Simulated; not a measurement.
Consider the redistribution: `[NH2][AlH][SiH](F)[SiH3]` + `C=N[SiH2]Cl` → `F[SiH]([SiH3])[SiH2]Cl` + `C=[N][AlH][NH2]`.

Calculated with an electronic-structure code (gas phase, PBE0-D4/def2-TZVP geometries, no zero-point term in ΔE). CBS: MP2 limit from def2 TZ/QZ plus the TZ coupled-cluster correction, frozen cores. Functionals use def2-TZVPP. Each species was taken in one conformer, which may not be the lowest.

```json
{"level": "PBE-D4", "ΔE (kcal/mol)": "-1.9"}
{"level": "ωB97X-V", "ΔE (kcal/mol)": "-2.4"}
{"level": "CCSD(T)/def2-TZVPP", "ΔE (kcal/mol)": "-1.9"}
{"level": "HF/CBS(def2)", "ΔE (kcal/mol)": "-2.5"}
```

(1) What does CCSD(T)/CBS give? (Best estimate.)

Largest T1 diagnostic among the species: 0.013.

## Answers

(1) The program gave: -2.2 kcal/mol. The listed levels differ from it by 0.3, -0.2, 0.3, -0.3 kcal/mol.

CCSD(T)/CBS has its own doubt, a few kJ/mol and more with outer-core shells, so smaller differences from it don't rank the levels.

Wall-clock times of runs on species here (8 to 12 atoms): PBE-D4/def2-TZVPP single point (4 runs), 2.5 to 3.5 s each; CCSD(T)/def2-TZVPP single point (4 runs), 65 s to 4 min each. They ran on 2 to 4 threads of Arm Neoverse V1. The hosts were shared, so the times are rough. The program was a development build.
